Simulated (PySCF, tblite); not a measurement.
Isomers of C8H7NO. Calculated harmonic vibrations of the isolated species, GFN2-xTB (tblite), most abundant isotopes, no scaling. Against measured fundamentals such values can be off by several per cent, at times by over 20. One conformer each.

Electronic energies: PBE0/pcSseg-1 single points on the GFN2-xTB geometries (PySCF, gas phase).

```tsv
SMILES	electronic energy, lowest = 0 (kcal/mol)
Oc1ccn2cccc2c1	0.0
c1coc(-n2cccc2)c1	16.6
Cc1ccc2oncc2c1	16.8
C#Cc1cc[n+]([O-])c(C)c1	69.8
C#C/C=C(\C#C)NC(C)=O	82.5
```

**Question.** How do GFN2-xTB zero-point energies change the relative energies?

**Answer.** 
```tsv
SMILES	ZPE (kcal/mol)	of it from modes above 1550 cm⁻¹	electronic (kcal/mol)	with ZPE, lowest = 0 (kcal/mol)	lowest mode (cm⁻¹)	rings
Oc1ccn2cccc2c1	81.3	36.5	0.0	0.0	134	2
c1coc(-n2cccc2)c1	81.3	36.4	16.6	16.7	44	2
Cc1ccc2oncc2c1	81.2	35.4	16.8	16.8	75	2
C#Cc1cc[n+]([O-])c(C)c1	79.0	36.7	69.8	67.5	89	1
C#C/C=C(\C#C)NC(C)=O	76.3	43.3	82.5	77.6	48	0
```

The zero-point energies span 5.0 kcal/mol, from `C#C/C=C(\C#C)NC(C)=O` to `c1coc(-n2cccc2)c1`. The order is unchanged.

**Question.** And how do the electronic energies of GFN2-xTB itself compare?

**Answer.** `Oc1ccn2cccc2c1` 0.0; `c1coc(-n2cccc2)c1` 7.5; `Cc1ccc2oncc2c1` 22.8; `C#Cc1cc[n+]([O-])c(C)c1` 74.4; `C#C/C=C(\C#C)NC(C)=O` 93.6 kcal/mol, lowest = 0. Against the energies above, taken from the same isomer `Oc1ccn2cccc2c1`, the largest difference is 11.1 kcal/mol.

**Question.** What do entropy and thermal enthalpy add at 298.15 K and 1 bar (rigid rotor, harmonic oscillator, one conformer each)?

**Answer.** 
```csv
SMILES,point group,symmetry number,S (cal/(mol K)),H − H(0) (kcal/mol),ZPE + H − H(0) − TS (kcal/mol)
Oc1ccn2cccc2c1,Cs,1,84.8,5.32,61.3
c1coc(-n2cccc2)c1,Cs,1,88.2,5.44,60.5
Cc1ccc2oncc2c1,Cs,1,87.6,5.54,60.7
C#Cc1cc[n+]([O-])c(C)c1,Cs,1,93.7,6.43,57.5
C#C/C=C(\C#C)NC(C)=O,Cs,1,105.5,7.78,52.7
```

Wall times with 17 atoms in the input, where recorded: PBE0/pcSseg-1 NMR shielding in PySCF (5 runs), 60 s to 2.9 min each. They ran on one thread of various AMD EPYC, Arm Neoverse and Intel Xeon processors (where recorded). Some hosts were shared with other jobs.
